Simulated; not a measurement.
The same group exchange along the group O, S, Te.

Calculated with an electronic-structure code (gas phase, PBE0-D4/def2-TZVP geometries, no zero-point term in ΔE). CCSD(T)/CBS adds triple-zeta CCSD(T) − MP2 to the extrapolated MP2 energy (def2 sets, frozen cores). This one scheme is used for every species. Functionals use def2-TZVPP. Elements past krypton have def2 core potentials. For Ga, Te outer-core shells are correlated without core-valence functions, which leaves a few kJ/mol of doubt a bond. Scalar relativity is left out up to krypton. Each species was taken in one conformer, which may not be the lowest.

```
                                                          reaction  B2PLYP (kJ/mol)  ωB97M-V (kJ/mol)  r2SCAN-D4 (kJ/mol)
     `OC[SiH2][SiH3]` + `[GaH3]` → `[SiH3][SiH2][CH2][GaH2]` + H₂O             -115              -114                -117
     `[SiH3][SiH2]CS` + `[GaH3]` → `[SiH3][SiH2][CH2][GaH2]` + H₂S              -63               -61                 -64
`[SiH3][SiH2]C[TeH]` + `[GaH3]` → `[SiH3][SiH2][CH2][GaH2]` + H₂Te              -40               -37                 -41
```

**Question.** Give the CCSD(T)/CBS values in the same order. (Best estimate.)

**Answer.** The program gave: -131, -69, -36 kJ/mol.

Largest T1 diagnostic: 0.013, for `[GaH3]`.

Wall-clock times of runs on species here (3 to 13 atoms): B97M-V/def2-TZVPP single point (4 runs), 0.55 to 2.4 s each on 2 threads; CCSD(T)/def2-TZVPP single point (8 runs), 0.3 s to 5.2 min each on 2 to 4 threads. They ran on various AMD EPYC, Arm Neoverse and Intel Xeon processors (where recorded). Some hosts were shared, so the times are rough. The program was a development build.
